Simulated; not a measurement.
Reactions of C3H3ClFGaO2 (`[F][Ga-]1([Cl])[O]C=CC=[O+]1`).

Isolated molecules relaxed with PBE0-D4/def2-TZVP; ΔE leaves out vibrations. CBS: MP2 limit from def2 TZ/QZ plus the TZ coupled-cluster correction, frozen cores. This one scheme is used for every species. Double bonds are as drawn, so ΔE can hold a change between cis and trans. DFT in def2-TZVPP. Elements past krypton have def2 core potentials. For Ga, In, Ti outer-core shells are correlated without core-valence functions, which leaves a few kJ/mol of doubt a bond. Scalar relativity is left out up to krypton. Each species was taken in one conformer, which may not be the lowest.

| reaction | CCSD(T)/CBS(def2) (eV) |
| --- | --- |
| `[F][Ga-]1([Cl])[O]C=CC=[O+]1` + H–F → `[F][Ga]([F])[Cl]` + `O=C/C=C\O` | 1.08 |
| `[F][Ga-]1([Cl])[O]C=CC=[O+]1` + `[CH3][Al]([OH])[SH]` → `[F][Ga]([SH])[Cl]` + `[CH3][Al-]1([OH])[O]C=CC=[O+]1` | -0.61 |
| `[F][Ga-]1([Cl])[O]C=CC=[O+]1` + `CC(C)(C)[O][In]([F])[Cl]` → `CC(C)(C)[O][Ga]([F])[Cl]` + `[F][In-]1([Cl])[O]C=CC=[O+]1` | ? |
| `[F][Ga-]1([Cl])[O]C=CC=[O+]1` + NH₃ → `N/C=C/C=O` + `[OH][Ga]([F])[Cl]` | 1.24 |
| `[F][Ga-]1([Cl])[O]C=CC=[O+]1` + `[CH3][Ti]([OH])([OH])[F]` → `[CH3][Ti-]1([OH])([F])[O]C=CC=[O+]1` + `[OH][Ga]([F])[Cl]` | 0.70 |
| `[F][Ga-]1([Cl])[O]C=CC=[O+]1` + `C#[C][In]([F])[Cl]` → `C#[C][Ga]([F])[Cl]` + `[F][In-]1([Cl])[O]C=CC=[O+]1` | ? |
| `[F][Ga-]1([Cl])[O]C=CC=[O+]1` + ethanol → `CC[O][Ga]([F])[Cl]` + `O=C/C=C\O` | 1.18 |

(1) Fill in the missing values. (Estimate.)

Largest T1 diagnostic: 0.023, for `[CH3][Ti-]1([OH])([F])[O]C=CC=[O+]1`.

Answers

(1) The program gave: `[F][Ga-]1([Cl])[O]C=CC=[O+]1` + `CC(C)(C)[O][In]([F])[Cl]` → `CC(C)(C)[O][Ga]([F])[Cl]` + `[F][In-]1([Cl])[O]C=CC=[O+]1`: +0.01 eV; `[F][Ga-]1([Cl])[O]C=CC=[O+]1` + `C#[C][In]([F])[Cl]` → `C#[C][Ga]([F])[Cl]` + `[F][In-]1([Cl])[O]C=CC=[O+]1`: +0.18 eV.

Wall-clock times of runs on species here (2 to 17 atoms): PBE0-D4/def2-TZVPP single point (19 runs), 0.15 to 13 s each on 2 to 4 threads, plus one NVIDIA H100 GPU for 7 of the runs; PBE0-D4/def2-TZVP vibrational analysis (17 runs), 1.2 s to 4.3 min each on 2 to 4 threads, plus one NVIDIA H100 GPU for 5 of the runs. They ran on AMD EPYC 7R13 or Arm Neoverse V2 (where recorded). Some hosts and some GPUs were shared with other jobs. The program was a development build.
